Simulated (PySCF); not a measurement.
SMILES CC(C)(C)[SiH2][SeH] (GFN2-xTB optimised geometry):

```
18

C      1.365    -0.121     0.000
C     -0.163    -0.121     0.000
C     -0.661    -0.830     1.258
C     -0.670     1.320     0.000
Si    -0.837    -1.063    -1.531
Se    -0.254    -0.002    -3.473
H      1.757     0.387    -0.882
H      1.744     0.399     0.879
H      1.755    -1.137     0.012
H     -1.748    -0.842     1.294
H     -0.308    -1.859     1.291
H     -0.297    -0.318     2.149
H     -0.287     1.859     0.866
H     -1.757     1.349     0.037
H     -0.346     1.849    -0.896
H     -0.293    -2.422    -1.576
H     -2.297    -1.073    -1.558
H      0.974     0.563    -2.991
```

Level of theory: PBE/def2-SVP in PySCF.

What are the frontier orbital energies and the dipole moment?

HOMO-2 -7.58 eV, HOMO-1 -6.79 eV, HOMO -5.51 eV, LUMO -0.41 eV, LUMO+1 -0.15 eV; dipole moment 1.90 D.

On the same geometry PBE0/def2-SVP (PySCF) gives HOMO-2 -8.83 eV, HOMO-1 -8.01 eV, HOMO -6.70 eV, LUMO 0.47 eV, LUMO+1 0.72 eV; dipole moment 2.01 D.

Meta-Löwdin charges at PBE/def2-SVP: C1 -0.30, C2 -0.12, C3 -0.30, C4 -0.30, Si5 0.49, Se6 -0.23, H7 0.09, H8 0.10, H9 0.10, H10 0.10, H11 0.10, H12 0.10, H13 0.10, H14 0.10, H15 0.10, H16 -0.09, H17 -0.08, H18 0.06.
